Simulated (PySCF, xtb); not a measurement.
C4H10OSi, SMILES CC1([SiH2]O)CC1.

GFN2-xTB (xtb 6.7.1) at its own geometry gives an orbital gap of 5.97 eV and a dipole moment of 1.43 D.

Coordinates come from a B3LYP-D3(BJ)/def2-SVP optimisation. This is a generated structure with no PubChem entry under its InChIKey; it may be hypothetical. The values are those of a single conformer.

Problem. What does B3LYP/def2-TZVP (PySCF) give? (The exact figures need the calculation; the answer reports its results.)

Solution. gap 7.68 eV (levels -7.62 and 0.06 eV), dipole 1.80 D.
